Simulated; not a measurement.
Reaction (ligand exchange at a Ge–C bond): `[CH3][Zn][CH2][CH2][GeH3]` + `BN` → `B[NH][GeH3]` + `C[CH2][Zn][CH3]`

Isolated molecules relaxed with PBE0-D4/def2-TZVP; ΔE leaves out vibrations. CCSD(T)/CBS is the MP2 limit (def2-TZVPP, def2-QZVPP) plus CCSD(T) − MP2 in def2-TZVPP, frozen cores. This one scheme is used for every species. Functionals use def2-TZVPP. B3LYP here is the variant with VWN-RPA as its local correlation; programs differ in this. HSE06 is defined as in plane-wave codes. For Ge outer-core shells are correlated without core-valence functions, which leaves a few kJ/mol of doubt a bond. Scalar relativity is left out up to krypton. Each species was taken in one conformer, which may not be the lowest.

```csv
level,ΔE (kcal/mol),difference from CCSD(T)/CBS
PBE-D4,-1.8,0.8
B3LYP-D4,-3.3,-0.7
HSE06-D4,-2.2,0.4
CAM-B3LYP-D4,-3.7,-1.1
B2PLYP,-4.3,-1.7
PBE-QIDH,-3.2,-0.6
BLYP,-4.6,-2.0
r2SCANh,-3.0,-0.4
LC-ωPBE,-3.3,-0.7
CCSD(T)/def2-TZVPP,-3.3,-0.7
CCSD(T)/CBS,-2.6,0
```

Largest T1 diagnostic among the species: 0.013.

In def2-TZVPP, CCSD(T) changes the Hartree–Fock value by +3.9 kcal/mol (the triples alone add +0.5 kcal/mol) and MP2 changes it by +4.1 kcal/mol. At CCSD(T), def2-SVP lies −1.5 kcal/mol from the extrapolated value and def2-TZVPP −0.7 kcal/mol.

CCSD(T)/CBS has its own doubt, a few kJ/mol and more with outer-core shells, so smaller differences from it don't rank the levels.

Wall-clock times of runs on species here (6 to 15 atoms): HSE06-D4/def2-TZVPP single point (2 runs), 0.65 to 3.1 s each on 2 threads; PBE0-D4/def2-TZVP vibrational analysis (4 runs), 9 s to 3.3 min each on 2 threads, plus one NVIDIA H100 GPU for 2 of the runs. The processor was AMD EPYC 7R13 (where recorded). Some hosts and some GPUs were shared with other jobs. The program was a development build.
